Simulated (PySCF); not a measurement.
# How methods differ on the ionisation energy of No⁶²⁺

No⁶²⁺ [Kr] 4d4 (5D) → No⁶³⁺ [Kr] 4d3 (4F), as a difference of total energies. Computed with PySCF 2.14 in an uncontracted even-tempered set (18 s from 10 bohr⁻², ratio 2.5; 14 p from 13 bohr⁻², ratio 2.5; 8 d from 13 bohr⁻², ratio 2.5; 4 f from 55 bohr⁻², ratio 2.7; 3 g from 83 bohr⁻², ratio 2.7), with scalar relativity by spin-free X2C-1e. Correlated levels: outer shells: [Ar] 3d10 frozen; virtual orbitals above 40 to 60 times the deepest correlated orbital energy dropped. The calculations carry no spin-orbit coupling.

```
                method  ionisation energy (eV)
                   UHF                  4183.3
                B2PLYP                  4184.0
                PBEsol                  4184.1
    MP2 (outer shells)                  4183.3
SCS-MP2 (outer shells)                  4183.1
```

Spin-orbit coupling is strong in these open shells (close to jj coupling). The scalar numbers leave it out and a first-order estimate fails, so it can dominate the gap to the real levels.

Breit and QED terms and the two-electron picture change are absent.

For comparison: 4234 ± 15 eV (theoretical estimate listed by NIST; NIST Atomic Spectra Database, ionization energies).
